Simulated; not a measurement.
The manganese ion Mn19+, 6 electrons, occupied as [He] 2s1.5 2p2 3p0.5 (fractional occupations, a model configuration).

Method: non-relativistic Kohn-Sham, BP86, spin-unpolarised, spherical densities, point nucleus; computed with a radial shooting solver on a logarithmic mesh with Libxc functionals.

Energy parts (hartree):
part                       energy
total                  -841.57240
kinetic                 841.44772
electron-nucleus      -1754.16706
Hartree                  96.15993
exchange-correlation    -25.01299

Orbitals (lengths in bohr, moments of r in powers of bohr; <r^-3> diverges for s and p1/2):
orbital  occ.  eigenvalue (hartree)  <r^-3>  <1/r>      <r>
1s          2             -272.4828       -  24.60  0.06127
2s        1.5             -57.43329       -  5.687   0.2611
2p          2             -54.93281   494.5  5.630   0.2240
3s          0             -23.50262       -  2.377   0.6200
3p        0.5             -22.69006   129.1  2.348   0.5913
3d          0             -21.77026   22.51  2.299   0.5107
4p          0             -12.34569   51.80  1.285    1.117
4f          0             -11.74800   2.929  1.239   0.9104

The highest occupied level is 3p at -617.43 eV. The configuration is held as typed, so some empty levels lie below it. Virial ratio -V/T = 2.00015. The electron density at the nucleus is 1.041e+04 e/bohr^3. Summed over all electrons, <r^2> = 0.4522 bohr^2, which gives a Langevin (diamagnetic) susceptibility term of -0.358 x 10^-6 cm^3/mol.

Timing: the run behind this took 0.08 s of wall time on one thread (processor not recorded).
